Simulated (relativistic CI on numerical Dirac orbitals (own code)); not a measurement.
Energy levels of Ra51+

Method of calculation: Dirac-Coulomb-Breit CI, separate exchange-only KLI orbitals for each configuration, model QED (radiative potential, 1s self-energy scaled to tabulated hydrogen-like ionisation energies), unscaled Slater integrals (own radial code, finite nucleus).

CI space (outside the closed core [Ar] 3d10): 4s²4p⁶4d, 4s²4p⁶4f, 4s²4p⁵4d², 4s²4p⁵4d4f, 4s4p⁶4d², 4s4p⁶4d4f, 4s²4p⁶5s, 4s²4p⁶5p, 4s²4p⁶5d, 4p⁶4d²4f, 4s²4p⁵4d5s, 4s²4p⁶5f, 4s4p⁶4f5s, 4s²4p⁵4d5p, 4s²4p⁶5g, 4s²4p⁵4d5d, 4s4p⁶4d5s, 4p⁶4d³, 4p⁵4d⁴, 4p⁵4d³4f, 4p⁶4d4f², 4p⁶4f³, 4p⁵4d²4f², 4p⁵4d4f³, 4p⁶4f²5s, 4s4p⁶4f², 4s4p⁵4f³, 4s4p⁶4f5p, 4s4p⁵4f²5p, 4p⁶4f²5p. Double excitations out of closed p, d and f shells are left out; levels of such configurations are missing from the list, as are those of other unlisted configurations, and high levels can miss mixing partners. These lack a partner that the ground configuration has and come out too high: 4s²4p⁵4d5s, 4s²4p⁵4d5p, 4s²4p⁵4d5d, 4s²4p⁶5d, 4s²4p⁶5f.

The lowest level is 4s²4p⁶4d ²D3/2, with 100 % of that term; Hund's rules for 4s²4p⁶4d give ²D with J = 3/2, in agreement.

```tsv
No.	Configuration	Term	J	E (cm⁻¹)	%	Landé g	jj configuration (%)
1	4s²4p⁶4d	²D	3/2	0	100	0.792	4d3/2 (100)
2	4s²4p⁶4d	²D	5/2	389268	100	1.193	4d5/2 (100)
3	4p⁵4d²(3F)	⁴D°	3/2	1651064	39	0.963	4p3/2^3 4d3/2^2 (99)
4	4p⁵4d²(3F)	⁴D°	1/2	1664121	82	0.145	4p3/2^3 4d3/2^2 (94)
5	4p⁵4d²(3F)	⁴F°	5/2	1689196	34	1.010	4p3/2^3 4d3/2^2 (97)
6	4p⁵4d²(3F)	²G°	7/2	1702954	34	1.019	4p3/2^3 4d3/2^2 (99)
7	4p⁵4d²(1S)	²P°	3/2	1790884	32	1.328	4p3/2^3 4d3/2^2 (97)
8	4p⁵4d²(3F)	⁴D°	5/2	2009011	48	1.284	4p3/2^3 4d3/2 4d5/2 (99)
9	4p⁵4d²(3F)	⁴G°	9/2	2040310	70	1.170	4p3/2^3 4d3/2 4d5/2 (100)
10	4p⁵4d²(3F)	⁴F°	7/2	2048508	40	1.255	4p3/2^3 4d3/2 4d5/2 (97)
11	4p⁵4d²(3F)	⁴D°	3/2	2070953	46	1.092	4p3/2^3 4d3/2 4d5/2 (97)
12	4p⁵4d²(3P)	⁴P°	5/2	2075608	38	1.205	4p3/2^3 4d3/2 4d5/2 (98)
13	4p⁵4d²(1G)	²H°	11/2	2087440	70	1.138	4p3/2^3 4d3/2 4d5/2 (99)
14	4p⁵4d²(3F)	²G°	7/2	2095046	45	1.067	4p3/2^3 4d3/2 4d5/2 (99)
15	4p⁵4d²(3P)	²S°	1/2	2118265	33	1.636	4p3/2^3 4d3/2 4d5/2 (99)
16	4p⁵4d²(1G)	²F°	7/2	2144648	34	1.142	4p3/2^3 4d3/2 4d5/2 (98)
17	4p⁵4d²(3P)	⁴D°	5/2	2149236	44	1.229	4p3/2^3 4d3/2 4d5/2 (98)
18	4p⁵4d²(3P)	⁴S°	3/2	2163534	35	1.441	4p3/2^3 4d3/2 4d5/2 (98)
19	4p⁵4d²(1G)	²G°	9/2	2172390	63	1.101	4p3/2^3 4d3/2 4d5/2 (99)
20	4p⁵4d²(1G)	²F°	5/2	2217344	53	0.876	4p3/2^3 4d3/2 4d5/2 (62)
21	4p⁵4d²(3F)	²D°	3/2	2296930	41	0.862	4p3/2^3 4d3/2 4d5/2 (95)
22	4p⁵4d²(3P)	²P°	1/2	2366841	73	0.650	4p3/2^3 4d3/2 4d5/2 (91)
23	4p⁵4d²(3F)	⁴G°	11/2	2428096	70	1.211	4p3/2^3 4d5/2^2 (99)
24	4s²4p⁶4f	²F°	7/2	2428828	38	1.196	4p3/2^3 4d5/2^2 (61)
25	4p⁵4d²(1D)	²D°	5/2	2458235	53	1.209	4p3/2^3 4d5/2^2 (99)
26	4p⁵4d²(3F)	⁴F°	9/2	2480071	48	1.194	4p3/2^3 4d5/2^2 (99)
27	4p⁵4d²(1D)	²P°	1/2	2522909	58	1.123	4p3/2^3 4d5/2^2 (98)
28	4p⁵4d²(1D)	²F°	7/2	2545616	39	1.206	4p3/2^3 4d5/2^2 (76)
29	4s²4p⁶4f	²F°	5/2	2563611	62	0.869	4f5/2 (62)
30	4p⁵4d²(1S)	²P°	3/2	2625701	57	1.276	4p3/2^3 4d5/2^2 (99)
```

Energies count from the lowest computed level; ° marks odd parity. Percentages are summed over parent terms; the parents shown are those of the largest component, closed shells are left out there. Filled j subshells are mostly left out of the jj labels.

The mean weight of the leading LS term, summed over parents, in these 30 levels is 53 %, and that of the leading jj configuration (from the same eigenvectors) 94 %, so jj coupling describes them better and the LS labels are nominal.

At this charge energies of transitions that change n are usually good to better than 1 %, and those within a shell (Δn = 0) to a few per cent.

LS names give the leading component of a level, which can be under half, so a name can repeat, a term be missing and a line seem to break the LS rules.

Run time: the calculation behind this took 12 s of wall time on one thread of Arm Neoverse V2. The host was shared with other jobs, which can slow a run.
